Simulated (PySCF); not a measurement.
A mixed set of molecules.

All values: B3LYP/def2-SVPD (PySCF) at GFN2-xTB geometries, gas phase, one conformer each. Core orbitals are frozen in the response; Δα² is half the sum of the squared differences of the principal polarisabilities.

(1) Rank by mean static polarisability, lowest first.
A. `NCC` (C2H7N)
B. `C=CCOC(=S)O[SiH3]` (C4H8O2SSi)
C. `[SiH3]O[C@@H]1CCS1` (C3H8OSSi)
D. `C[SiH]1OC(=O)C(=O)O1` (C3H4O4Si)
E. `[C@@H]1([C@H](O[SiH3])SC1)C=O` (C4H8O2SSi)

(2) Rank by polarisability anisotropy Δα, lowest first.
A. `[CH3:1][CH2:2][NH2:3]` with C1–C2–N3–H 59° and -59°
B. `[CH2:1]=[CH:2][CH2:3][O:4][C:5](=[S:6])[O:7][SiH3:8]` with C1–C2–C3–O4 -133°, C2–C3–O4–C5 -175°, C3–O4–C5–S6 1°, O4–C5–O7–Si8 -1°
C. `C[SiH]1OC(=O)C(=O)O1`
D. `[SiH3:1][O:2][C@@H:3]1[CH2:4][CH2:5][S:6]1` with Si1–O2–C3–C4 165°, O2–C3–C4–C5 -129°, C3–C4–C5–S6 9°, C4–C5–S6–C3 -8°, O2–C3–S6–C5 126°

(3) Rank by dipole moment, highest first.
A. `[O:1]=[CH:2][C@@H:3]1[CH2:4][S:5][C@H:6]1[O:7][SiH3:8]` with O1–C2–C3–C4 -6°, S5–C6–O7–Si8 -72°, C2–C3–C4–S5 -132°, C3–C4–S5–C6 10°, C4–S5–C6–O7 -129°, C2–C3–C6–S5 135°
B. `[CH3:1][CH2:2][NH2:3]` with C1–C2–N3–H 59° and -59°
C. `C[SiH]1OC(=O)C(=O)O1`
D. `[CH2:1]=[CH:2][CH2:3][O:4][C:5](=[S:6])[O:7][SiH3:8]` with C1–C2–C3–O4 -133°, C2–C3–O4–C5 -175°, C3–O4–C5–S6 1°, O4–C5–O7–Si8 -1°

Results:

(1) A (5.52 Å³), D (10.11 Å³), C (12.55 Å³), E (14.59 Å³), B (15.79 Å³).

(2) A (0.86 Å³), D (3.42 Å³), C (4.25 Å³), B (6.09 Å³).

(3) C (6.42 D), D (3.83 D), A (2.32 D), B (1.30 D).

All values together:

| SMILES | formula | μ (D) | HOMO (eV) | LUMO (eV) | α (Å³) | Δα (Å³) | electrons | α per electron (Å³) |
| --- | --- | --- | --- | --- | --- | --- | --- | --- |
| CCN | C2H7N | 1.30 | -6.59 | 0.42 | 5.52 | 0.86 | 26 | 0.212 |
| C[SiH]1OC(=O)C(=O)O1 | C3H4O4Si | 6.42 | -8.15 | -2.43 | 10.11 | 4.25 | 68 | 0.149 |
| O=C[C@@H]1CS[C@H]1O[SiH3] | C4H8O2SSi | 2.32 | -6.54 | -1.49 | 14.59 | 4.46 | 78 | 0.187 |
| C=CCOC(=S)O[SiH3] | C4H8O2SSi | 3.83 | -6.32 | -1.12 | 15.79 | 6.09 | 78 | 0.202 |
| [SiH3]O[C@@H]1CCS1 | C3H8OSSi | 1.37 | -6.32 | -0.60 | 12.55 | 3.42 | 64 | 0.196 |

Conformers: `[CH3:1][CH2:2][NH2:3]` with C1–C2–N3–H 59° and -59°; `[O:1]=[CH:2][C@@H:3]1[CH2:4][S:5][C@H:6]1[O:7][SiH3:8]` with O1–C2–C3–C4 -6°, S5–C6–O7–Si8 -72°, C2–C3–C4–S5 -132°, C3–C4–S5–C6 10°, C4–S5–C6–O7 -129°, C2–C3–C6–S5 135°; `[CH2:1]=[CH:2][CH2:3][O:4][C:5](=[S:6])[O:7][SiH3:8]` with C1–C2–C3–O4 -133°, C2–C3–O4–C5 -175°, C3–O4–C5–S6 1°, O4–C5–O7–Si8 -1°; `[SiH3:1][O:2][C@@H:3]1[CH2:4][CH2:5][S:6]1` with Si1–O2–C3–C4 165°, O2–C3–C4–C5 -129°, C3–C4–C5–S6 9°, C4–C5–S6–C3 -8°, O2–C3–S6–C5 126°.

Time and hardware: 5 timed runs behind this (TDDFT B3LYP/def2-SVPD; inputs of 10 to 16 atoms) took 5.9 to 56 s of wall time each (median 33 s), on one thread of Arm Neoverse V1 or Arm Neoverse V2 (where recorded). Some hosts were shared with other jobs, which can slow a run.
